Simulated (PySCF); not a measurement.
Si(H)(OH)2(PH2) (H₅O₂PSi), SMILES O[SiH](P)O. Heavy atoms are numbered as in [SiH:1]([OH:2])([OH:3])[PH2:4]. Hydrogens are named by the atom that carries them.

The structure is a stationary point at PBE0-D3(BJ)/def2-SVP. Other conformers were not sampled.

The numbers are results of PySCF with PBE/def2-TZVP, not measurements.

Atomic charges (e), one atom of each kind:

```tsv
atom	IAO	meta-Löwdin
Si1 (SiH)	1.12	(withheld)
O2 (OH)	-0.78	-0.73
P4 (PH2)	-0.13	(withheld)
H on Si1	-0.18	-0.14
H on O2	0.37	0.35
H on P4	0.01	(withheld)
```

**Question.** Complete the blanks. (Estimate from the structure and the level; the computed values follow.)

**Answer.** 
- Si1 (SiH), meta-Löwdin: 1.01
- P4 (PH2), meta-Löwdin: -0.17
- H on P4, meta-Löwdin: 0.03

Computed Mayer and Wiberg (Löwdin basis) orders of the bonds:
```tsv
bond	Mayer	Wiberg
Si1–O2	1.22	1.71
Si1–O3	1.22	1.71
Si1–P4	1.07	1.36
```
